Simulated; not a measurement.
Reaction (cleavage of the Si–Al bond): `C[O][Al]([NH2])[SiH3]` + `C=C[SiH2]N` → `C=C[SiH2]N[SiH3]` + `C[O][AlH][NH2]`

Calculated with an electronic-structure code (gas phase, PBE0-D4/def2-TZVP geometries, no zero-point term in ΔE). CCSD(T)/CBS is the MP2 limit (def2-TZVPP, def2-QZVPP) plus CCSD(T) − MP2 in def2-TZVPP, frozen cores. This one scheme is used for every species. Functionals use def2-TZVPP. B3LYP here is the variant with VWN-RPA as its local correlation; programs differ in this. Each species was taken in one conformer, which may not be the lowest.

```csv
level,ΔE (kJ/mol),difference from CCSD(T)/CBS
B3LYP-D4,-46.1,2.1
ωB97X-V,-45.6,2.6
B2PLYP,-49.8,-1.6
PBE,-24.9,23.3
r2SCAN,-39.5,8.7
HF/def2-TZVPP,-63.7,-15.5
CCSD/def2-TZVPP,-49.1,-0.9
HF/def2-QZVPP,-65.7,-17.5
SCS-MP2/def2-QZVPP,-60.1,-11.9
MP2/CBS(def2),-57.7,-9.5
CCSD(T)/CBS,-48.2,0
```

Largest T1 diagnostic among the species: 0.013.

In def2-TZVPP, CCSD(T) changes the Hartree–Fock value by +16.7 kJ/mol (the triples alone add +2.0 kJ/mol) and MP2 changes it by +7.2 kJ/mol. From PBE to PBE0 (25 % exact exchange), in def2-TZVPP and without D4, ΔE moves by −7.1 kJ/mol.

CCSD(T)/CBS has its own doubt, a few kJ/mol and more with outer-core shells, so smaller differences from it don't rank the levels.

Wall times of runs on species here (10 to 14 atoms): PBE0-D4/def2-TZVPP single point (4 runs), 3.3 to 6.5 s each; PBE0-D4/def2-TZVP vibrational analysis (2 runs), 3.1 to 5.3 min each. They ran on 2 to 4 threads of Arm Neoverse V1 or Arm Neoverse V2 (where recorded). Some hosts were shared, so the times are rough. The program was a development build.
